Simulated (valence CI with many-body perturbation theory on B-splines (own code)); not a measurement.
The numbers below are computed, except where a source is named.
Sensitivity of CI+MBPT for Fl⁴⁹⁺

Level of theory: configuration interaction combined with many-body perturbation theory (CI+MBPT): five valence electrons over a frozen Dirac-Fock core [Kr] 4d10 4f14, a basis of 6 s, 6 p, 5 d, 3 f, 1 g functions for each j, with the one-electron correlation potential Σ1 (screened to all orders), the two-electron term Σ2, the three-electron term Σ3, Breit, model QED; selected single and double excitations, second order for the rest, scaled by the run's own slope (own B-spline code, finite nucleus).

No measured spectrum was set against this ion. As an estimate, large intervals hold to a few tenths of a per cent, small ones and those within an open d or f shell to about a per cent. The list stops below the first excitations out of the core. The start configuration was taken from a lighter ion of the sequence.

The reference run has the lowest level (5s^2 5p1/2^2 5p3/2) J=3/2 and an ionisation energy of 2125.21 eV. Its largest variational space holds 10000 state functions.

Levels are named by their leading jj configuration (3d3/2^4 stands for four electrons in 3d with j = 3/2), which in mixed levels can hold well under half, so a name can repeat and another be missing.

Changed runs:
A. highest l with Σ1, explicit Σ2 and valence Breit (higher l get mean screening factors) 3 → 2
B. orbitals per symmetry with explicit Σ2 and valence Breit (the others get mean screening factors) 5 → 3; QED terms on → off
C. core polarisation of operators on → off
D. scale of Σ1 1 → 0 (bad on purpose)

Excitation energies of the reference run in cm⁻¹, and shifts in cm⁻¹:

```tsv
Level	Reference	A	B	C	D
(5s^2 5p1/2^2 5d3/2) J=3/2	1424650	+158	+5049	0	-993
(5s^2 5p1/2^2 5d5/2) J=5/2	1878860	+166	+4311	0	-2802
(5s^2 5p1/2 5p3/2^2) J=3/2	2405100	-15	+135	0	-10056
(5s^2 5p1/2 5p3/2^2) J=5/2	2440530	-14	+155	0	-10046
(5s^2 5p1/2 5p3/2^2) J=1/2	2492130	+13	+183	0	-10072
Ionisation energy (eV)	2125.21	-0.0064	+0.52	0	-2.39
```

No effect on these energies: C.

Time and hardware: 5 timed runs behind this took 91 s to 1.9 min of wall time each (median 1.8 min), on one thread of Arm Neoverse N1. The hosts were shared, so the times are rough.
